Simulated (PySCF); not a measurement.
F4V (SMILES [F][V]([F])([F])[F]), doublet, geometry from GFN2-xTB (such geometries of metal compounds can be far from the true shape) (the multiplicity is a formal guess). Base run: SVWN5/def2-SVP run with PySCF.

Here is a job for PySCF.
```python
from pyscf import gto, scf, dft

mol = gto.Mole()
mol.atom = '''
    V    -0.00000000    0.00000000    0.00000000
    F     0.75441976    0.94774271   -1.10596620
    F     0.39850250   -1.08701205    1.16194974
    F    -0.66330498   -1.06340261   -1.05817203
    F    -0.48961727    1.20267195    1.00218849
'''
mol.basis = 'def2-svp'
mol.spin = 1
mol.verbose = 5
mol.build()

mf = dft.UKS(mol)
mf.xc = 'lda,vwn'
mf.kernel()
```

Variants of this job, named by their change:

| change | ΔE vs base (eV) | <S^2> | SCF cycles | outcome |
|---|---|---|---|---|
| base | 0.00 | 0.753 | 10 | converged |
| charge = 1; multiplicity = 3 | 14.06 | 2.002 | 15 | converged |
| charge = 2; multiplicity = 2 | 31.78 | 0.757 | 16 | converged |
| charge = 1; multiplicity = 3; reference = restricted open-shell | - | - | 50 | not converged |
| charge = 0; multiplicity = 6 | - | - | 50 | not converged |
| charge = -1; multiplicity = 1 | -0.37 | 0.000 | 13 | converged |
| reference = restricted open-shell | 0.01 | 0.750 | 12 | converged |
| charge = 1; multiplicity = 1 | 9.76 | 0.000 | 13 | converged |
| charge = 2; multiplicity = 2; reference = restricted open-shell | 31.81 | 0.750 | 28 | converged |
| charge = 0; multiplicity = 6; reference = restricted open-shell | - | - | 50 | not converged |
| charge = 0; multiplicity = 4 | 6.13 | 3.753 | 15 | converged |

Open shells are given as the SCF converged; they aren't shown to be the lowest states, and a large step between rows can be another state.

All states are at the same geometry, so the differences are vertical. Another spin state of an ion may lie lower. Anions depend strongly on diffuse functions, and one that lies above the neutral species isn't bound at this level. A row whose <S^2> is well above S(S+1) is a mixture of spin states.
